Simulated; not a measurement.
C3H11AlO2 (`C[OH+][Al-]([CH3])([CH3])[OH]`): the same geometry under several functionals.

```yaml
crystal:
  periodic: [false, false, false]
  atoms:
    - {symbol: C, position_ang: [1.247850, 1.149640, -1.573441]}
    - {symbol: O, position_ang: [0.510743, 1.260803, -0.356813]}
    - {symbol: Al, position_ang: [-0.268356, -0.250992, 0.685277]}
    - {symbol: C, position_ang: [0.421285, -1.838662, -0.243641]}
    - {symbol: C, position_ang: [-2.202244, 0.062106, 0.789583]}
    - {symbol: O, position_ang: [0.719798, 0.363512, 1.996078]}
    - {symbol: H, position_ang: [1.591277, 2.136899, -1.884925]}
    - {symbol: H, position_ang: [2.094245, 0.470383, -1.459245]}
    - {symbol: H, position_ang: [0.567348, 0.751412, -2.322811]}
    - {symbol: H, position_ang: [1.066605, 1.570804, 0.379371]}
    - {symbol: H, position_ang: [0.062984, -1.919400, -1.276098]}
    - {symbol: H, position_ang: [0.091294, -2.751106, 0.265351]}
    - {symbol: H, position_ang: [1.515343, -1.875929, -0.269127]}
    - {symbol: H, position_ang: [-2.689889, -0.073468, -0.181810]}
    - {symbol: H, position_ang: [-2.687170, -0.638058, 1.478982]}
    - {symbol: H, position_ang: [-2.443703, 1.071927, 1.136276]}
    - {symbol: H, position_ang: [0.383589, 0.509830, 2.877194]}
basis:
  gaussian: {orbitals: def2-TZVPP}
hamiltonian: {xc: pbe, dispersion: d4}
output: {forces: true, orbitals: {seedname: orbitals}}
```

```sh
$ dft run in.yaml --threads 4 --pin off --events-out ev --progress --plain --max-ram 11315MiB
```

Shortened log:

```
Functional definition: PBE
1760 factors; their error is unknown
mean field evaluation 1: about -13945.1012 eV, gradient 1.2e2 eV
mean field evaluation 2: about -13878.2483 eV, gradient 2.0e2 eV
mean field evaluation 4: about -13973.7926 eV, gradient 1.8e1 eV
mean field evaluation 8: about -13974.4298 eV, gradient 1.5e-1 eV
mean field evaluation 16: about -13974.3983 eV, gradient 9.4e-3 eV
mean field -13974.39826549 eV, -513.5496640693 hartree, gradient 3.2e-5 eV, S^2 0.000000; 0 other end points of the search recorded, 0 dependent functions left out
reference -13974.39832077 eV, -513.5496661008 hartree; 29, 29 occupied and 322, 322 virtual orbitals, 1760 factors
Total energy: -13974.72261565 eV, -513.5615837179 hartree
Atom 0 at     1.247850     1.149640    -1.573441 Å, force     0.154842    -0.002945    -0.209313 eV/Å
Atom 1 at     0.510743     1.260803    -0.356813 Å, force    -0.482412     0.042983    -0.005595 eV/Å
Atom 2 at    -0.268356    -0.250992     0.685277 Å, force    -0.197452    -0.183711    -0.103442 eV/Å
Atom 3 at     0.421285    -1.838662    -0.243641 Å, force    -0.017749     0.075867     0.041409 eV/Å
Atom 4 at    -2.202244     0.062106     0.789583 Å, force     0.080889    -0.001996    -0.008050 eV/Å
Atom 5 at     0.719798     0.363512     1.996078 Å, force     0.364947     0.039636    -0.150386 eV/Å
Atom 6 at     1.591277     2.136899    -1.884925 Å, force     0.082630     0.202327    -0.088129 eV/Å
Atom 7 at     2.094245     0.470383    -1.459245 Å, force     0.192919    -0.149997    -0.005442 eV/Å
Atom 8 at     0.567348     0.751412    -2.322811 Å, force    -0.134523    -0.084432    -0.166804 eV/Å
Atom 9 at     1.066605     1.570804     0.379371 Å, force     0.264424     0.150254     0.368840 eV/Å
Atom 10 at     0.062984    -1.919400    -1.276098 Å, force    -0.062702    -0.019209    -0.191703 eV/Å
Atom 11 at     0.091294    -2.751106     0.265351 Å, force    -0.058231    -0.171260     0.090993 eV/Å
Atom 12 at     1.515343    -1.875929    -0.269127 Å, force     0.206714    -0.017907    -0.012632 eV/Å
Atom 13 at    -2.689889    -0.073468    -0.181810 Å, force    -0.098218    -0.024429    -0.179417 eV/Å
Atom 14 at    -2.687170    -0.638058     1.478982 Å, force    -0.093025    -0.127061     0.125432 eV/Å
Atom 15 at    -2.443703     1.071927     1.136276 Å, force    -0.055717     0.185459     0.064605 eV/Å
Atom 16 at     0.383589     0.509830     2.877194 Å, force    -0.147335     0.086421     0.429634 eV/Å
Dipole moment:     0.310557     0.440293    -0.320643 e Å
```

Run time 3.8 s (4 threads of an Arm Neoverse V2 on a shared host); peak host memory 0.57 GiB.

The same input with `hamiltonian: {xc: {name: B3LYP}, dispersion: d4}` (abridged; 8 s):

```
Functional definition: B3LYP
mean field evaluation 16: about -13988.4706 eV, gradient 3.2e-4 eV
mean field -13988.47059385 eV, -514.0668125981 hartree, gradient 5.2e-5 eV, S^2 0.000000
Total energy: -13988.98299093 eV, -514.0856428436 hartree
Atom 0 force     0.179862    -0.017502    -0.371851 eV/Å
Atom 1 force    -0.098963     0.039400     0.261301 eV/Å
Atom 2 force    -0.060625    -0.048703    -0.038019 eV/Å
Atom 3 force     0.019954    -0.063498    -0.015164 eV/Å
Atom 4 force    -0.062049     0.005046     0.005935 eV/Å
Atom 5 force     0.013583    -0.000275     0.068744 eV/Å
Atom 6 force    -0.012936    -0.060643     0.012423 eV/Å
Atom 7 force    -0.047796     0.044745    -0.010850 eV/Å
Atom 8 force     0.046306     0.024026     0.036079 eV/Å
Atom 9 force    -0.013096     0.043337     0.000635 eV/Å
Atom 10 force     0.021706    -0.001111     0.039605 eV/Å
Atom 11 force     0.020159     0.028826    -0.028252 eV/Å
Atom 12 force    -0.045578    -0.007748    -0.009994 eV/Å
Atom 13 force     0.009992     0.009580     0.040176 eV/Å
Atom 14 force     0.006901     0.033080    -0.028009 eV/Å
Atom 15 force    -0.003615    -0.043461    -0.014527 eV/Å
Atom 16 force     0.026194     0.014901     0.051769 eV/Å
Dipole moment:     0.322844     0.453389    -0.334480 e Å
```

With the line `hamiltonian: {xc: {name: BLYP}, dispersion: d4}` and no forces (abridged; 3 s):

```
Functional definition: BLYP
mean field evaluation 16: about -13984.6530 eV, gradient 1.2e-3 eV
mean field -13984.65299344 eV, -513.9265183707 hartree, gradient 6.9e-5 eV, S^2 0.000000
Total energy: -13985.34439223 eV, -513.9519268074 hartree
```

The same input with `hamiltonian: {xc: {name: B2PLYP}}` and no forces (abridged; 9.5 s):

```
Functional definition: B2PLYP
mean field evaluation 16: about -13968.5732 eV, gradient 1.7e-4 eV
mean field -13968.57319099 eV, -513.3355965299 hartree, gradient 9.2e-6 eV, S^2 0.000000
10 core orbitals not correlated: weight in the atoms' cores, before any rotation towards them, 1.000 or more for the frozen orbitals, at most 0.000 for the correlated occupied ones
second order -36.61973388 eV of doubles, -0.00000000 eV of singles
Total energy: -13978.46073360 eV, -513.6989570188 hartree
```

Changing it to `hamiltonian: {xc: {name: PBE-QIDH}}` and no forces (abridged; 11 s):

```
Functional definition: PBE-QIDH
mean field evaluation 16: about -13961.2079 eV, gradient 1.4e-4 eV
mean field -13961.20792356 eV, -513.0649279444 hartree, gradient 9.8e-6 eV, S^2 0.000000
10 core orbitals not correlated: weight in the atoms' cores, before any rotation towards them, 1.000 or more for the frozen orbitals, at most 0.000 for the correlated occupied ones
second order -34.08967417 eV of doubles, -0.00000000 eV of singles
Total energy: -13972.57116408 eV, -513.4825193311 hartree
```

Changing it to `hamiltonian: {xc: {name: revPBE}, dispersion: d4}` and no forces (abridged; 3 s):

```
Functional definition: revPBE
mean field evaluation 16: about -13983.3624 eV, gradient 8.6e-4 eV
mean field -13983.36244088 eV, -513.8790914388 hartree, gradient 4.1e-5 eV, S^2 0.000000
Total energy: -13984.31939539 eV, -513.9142588685 hartree
```

B3LYP takes the VWN-RPA correlation (the form of Gaussian; ORCA's B3LYP/G).
